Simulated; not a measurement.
A basis-limit estimate, worked out

An elementary step of C₂H₈BFO, singlet (C₂H₆BF ([CH3][B]([CH3])[F]) + H₂O → C₂H₇BO ([CH3][B]([CH3])[OH]) + HF; bonds formed: B1–O6, F2–H5; bonds broken: B1–F2, H5–O6). “Start” is the structure reached by relaxing down from the saddle towards the reactants; PBE0-D4/def2-TZVP structures. The saddle:

```xyz
13
angstrom
B 0.0252 0.0319 -0.1419
F -0.8745 0.8877 -1.3320
C 1.1157 1.0258 0.3918
C -1.0032 -0.7009 0.7984
H -0.2711 0.0589 -1.8019
O 0.5040 -0.7913 -1.3358
H 1.6959 1.4832 -0.4135
H 1.8187 0.4944 1.0421
H 0.6697 1.8257 0.9881
H -1.5146 0.0093 1.4521
H -0.4824 -1.4094 1.4516
H -1.7736 -1.2553 0.2524
H 0.0901 -1.6601 -1.3514
```

Program: an electronic-structure code. Basis: def2-TZVPP and def2-QZVPP. Cores are frozen in the correlated methods.

Energies in eV:

| quantity | saddle | start |
| --- | --- | --- |
| Hartree–Fock, triple zeta (X = 3) | -7606.32819 | -7607.64965 |
| Hartree–Fock, quadruple zeta (X = 4) | -7606.66695 | -7607.99355 |
| MP2 correlation, X = 3 | -27.05678 | -26.58031 |
| MP2 correlation, X = 4 | -29.06840 | -28.59426 |
| CCSD(T) correlation, X = 3 | -28.99961 | -28.57592 |

Problem. Work out the barrier at the basis limit: extrapolate Hartree–Fock as E(X) = E∞ + A exp(−7.88 √X) and the MP2 correlation as E(X) = E∞ + B X^−2.97 (the exponents that Neese and Valeev fitted for def2-TZVPP and QZVPP), then add CCSD(T) − MP2 in triple zeta.

Solution. Each step is linear, so take the differences first (saddle − start): Hartree–Fock 1.32146 (X = 3) and 1.32660 (X = 4); MP2 correlation -0.47647 and -0.47414; CCSD(T) correlation -0.42369.
Two points give E∞ = E(4) + w [E(4) − E(3)], with w = 1/(exp(7.88 (2 − √3)) − 1) = 0.1377 for Hartree–Fock and w = 1/((4/3)^2.97 − 1) = 0.7407 for the correlation.
Hartree–Fock: 1.32660 + 0.1377 × 0.00514 = 1.3273 eV.
MP2 correlation: -0.47414 + 0.7407 × 0.00233 = -0.4724 eV.
CCSD(T) − MP2: -0.42369 − (-0.47647) = 0.0528 eV.
Sum: 1.3273 + (-0.4724) + 0.0528 = 0.9077 eV, or 20.93 kcal/mol. Plain CCSD(T) in triple zeta gives 0.8978 eV, so the larger basis shifts the result by 0.0099 eV.

T1 diagnostic: at most 0.012.

The step is the kind of ligand exchange by which a precursor binds to a hydroxyl group, or is hydrolysed, in atomic layer deposition of oxides.

Labels in which every atom is bracketed show which atoms are joined, not bond orders.

For scale, one of the runs: CCSD(T)/def2-TZVPP, 267 basis functions, launched by `dft run in.yaml --threads 8 --pin off --events-out ev --progress --plain --max-ram 19148MiB`. The run took 61 s on 8 CPU threads of a Oxide Virtual Turin-like (shared host), with 7.4 GiB of host memory at its peak.
